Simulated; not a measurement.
Geometry optimisation, RKS BHLYP/def2-SVP.

Input file:

```yaml
crystal:
  periodic: [false, false, false]
  atoms:
    - { symbol: "N", position_ang: [-0.6562, 1.5114, 1.4112] }
    - { symbol: C, position_ang: [-0.6196, 0.9285, 0.0851] }
    - { symbol: Al, position_ang: [-2.48278, 0.62583, -0.50431] }
    - { symbol: B, position_ang: [-2.91642, -0.29568, -2.30382] }
    - { symbol: Br, position_ang: [-4.77567, -0.56195, -2.92457] }
    - { symbol: H, position_ang: [-1.3182, 2.4141, 1.3073] }
    - { symbol: H, position_ang: [0.2728, 1.9111, 1.6607] }
    - { symbol: H, position_ang: [-0.15164, 1.57158, -0.63049] }
    - { symbol: H, position_ang: [-0.07193, -0.02484, 0.13705] }
    - { symbol: H, position_ang: [-3.72239, 1.00867, 0.50312] }
    - { symbol: H, position_ang: [-1.99659, -0.50106, -3.03147] }
basis:
  gaussian: { orbitals: def2-SVP }
hamiltonian:
  xc: { name: BHLYP }
relax:
  f_tol: 0.015
  max_steps: 40
output:
  orbitals: {}
```

Command:

```bash
$ dft run input.yaml --threads 2 --pin off --max-ram 3072MiB --backend cpu --events-out ev --progress --plain --runs-dir out
```

Question: Where does it end, and by what steps?

Answer: The run ended unconverged. The force dipped under the threshold on the way, but the program's further checks kept it going. After 39 steps the energy has fallen by 1.189 eV; H7 moved furthest, 2.07 Å. Joined: N1–Al3 (2.79 → 2.02 Å).

```csv
step,energy less start (eV),largest force component (eV/Å),accepted
0,0.0000,3.696,yes
2,-0.5733,0.252,yes
4,-0.5903,0.127,yes
6,-0.5919,0.012,yes
8,-0.5938,0.063,yes
10,-0.5959,0.075,yes
12,-0.5982,0.133,yes
14,-0.6085,0.428,yes
16,-0.6382,0.098,yes
18,-0.6648,0.349,yes
20,-0.6961,0.462,yes
22,-0.7214,0.230,yes
24,-0.7922,0.487,yes
26,-0.9749,1.041,yes
28,-1.0848,0.643,yes
30,-1.1382,0.530,yes
32,-1.1597,0.829,yes
34,-1.1851,0.074,yes
36,-1.1884,0.051,yes
38,-1.1890,0.030,yes
39,-1.1892,0.023,yes
```

```xyz
11
Properties=species:S:1:pos:R:3
N -0.984 0.900 0.864
C -0.692 1.844 -0.285
Al -2.488 1.086 -0.477
B -2.735 -0.643 -1.687
Br -3.933 -0.570 -3.197
H -0.993 1.340 1.773
H -0.374 0.096 0.905
H -0.530 2.856 0.082
H 0.176 1.509 -0.850
H -3.686 1.882 0.177
H -2.198 -1.712 -1.594
```

The run took 68 s on 2 threads of AMD EPYC 9R45 (Zen 5) (shared host), peak memory 0.34 GiB.
